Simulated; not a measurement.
Results of a calculation; reference values are marked as such.
Hs3+, configuration [Rn] 5f14 6d4 7s1.

Code: a radial shooting solver on a logarithmic mesh with Libxc functionals. Model: Dirac Kohn-Sham, PBEsol, spin-unpolarised, spherical densities, finite nucleus; open shells are shared between the two j in proportion to 2j + 1; Fermi nuclear charge, rms radius 5.97 fm (estimated from 0.836 A^(1/3) + 0.57 fm).

Energy parts (eV):
total: -1165990.95
kinetic: 1600544.15
electron-nucleus: -3167047.66
Hartree: 417979.36
exchange-correlation: -17466.81

Orbitals (lengths in bohr, moments of r in powers of bohr; <r^-3> diverges for s and p1/2; r(max) is where P^2 peaks):
| orbital | occ. | eigenvalue (eV) | <r^-3> | r(max) | <r^4> |
|---|---|---|---|---|---|
| 1s1/2 | 2 | -173452.3 | - | 0.005813 | 7.880e-08 |
| 2s1/2 | 2 | -34644.13 | - | 0.03716 | 9.700e-06 |
| 2p1/2 | 2 | -33698.36 | - | 0.02482 | 5.160e-06 |
| 2p3/2 | 4 | -24871.03 | 64330 | 0.03612 | 0.00001386 |
| 3s1/2 | 2 | -9202.258 | - | 0.1064 | 0.0003473 |
| 3p1/2 | 2 | -8744.511 | - | 0.09711 | 0.0002826 |
| 3p3/2 | 4 | -6628.485 | 17170 | 0.1191 | 0.0005763 |
| 3d3/2 | 4 | -5909.000 | 3104 | 0.09031 | 0.0003496 |
| 3d5/2 | 6 | -5530.788 | 2132 | 0.09580 | 0.0004209 |
| 4s1/2 | 2 | -2589.324 | - | 0.2356 | 0.006587 |
| 4p1/2 | 2 | -2368.340 | - | 0.2300 | 0.006399 |
| 4p3/2 | 4 | -1774.510 | 4941 | 0.2706 | 0.01187 |
| 4d3/2 | 4 | -1428.732 | 867.6 | 0.2567 | 0.01141 |
| 4d5/2 | 6 | -1329.145 | 575.5 | 0.2674 | 0.01330 |
| 4f5/2 | 6 | -874.1454 | 154.5 | 0.2198 | 0.01129 |
| 4f7/2 | 8 | -845.3100 | 140.9 | 0.2244 | 0.01212 |
| 5s1/2 | 2 | -665.1665 | - | 0.4720 | 0.09900 |
| 5p1/2 | 2 | -568.6621 | - | 0.4777 | 0.1098 |
| 5p3/2 | 4 | -403.7634 | 1363 | 0.5557 | 0.2051 |
| 5d3/2 | 4 | -262.9036 | 212.4 | 0.5785 | 0.2852 |
| 5d5/2 | 6 | -239.1077 | 137.7 | 0.6014 | 0.3376 |
| 5f5/2 | 6 | -76.6773 | 25.14 | 0.6645 | 0.9472 |
| 5f7/2 | 8 | -72.1706 | 22.40 | 0.6782 | 1.057 |
| 6s1/2 | 2 | -135.6094 | - | 0.9557 | 1.945 |
| 6p1/2 | 2 | -103.0281 | - | 1.012 | 2.726 |
| 6p3/2 | 4 | -71.9919 | 240.0 | 1.212 | 5.949 |
| 6d3/2 | 1.6 | -35.5860 | 23.15 | 1.490 | 19.13 |
| 6d5/2 | 2.4 | -33.0692 | 14.37 | 1.571 | 23.66 |
| 7s1/2 | 1 | -33.4117 | - | 2.172 | 55.51 |

The highest occupied level is 6d5/2 at -33.069 eV. Summed over all electrons, <r^2> = 55.20 bohr^2, which gives a Langevin (diamagnetic) susceptibility term of -43.7 x 10^-6 cm^3/mol. The electron density at the nucleus is 2.456e+07 e/bohr^3. The density falls to 0.001 e/bohr^3 at r = 3.77 bohr.

Run time: the calculation behind this took 0.21 s (wall time) on one thread (processor not recorded).
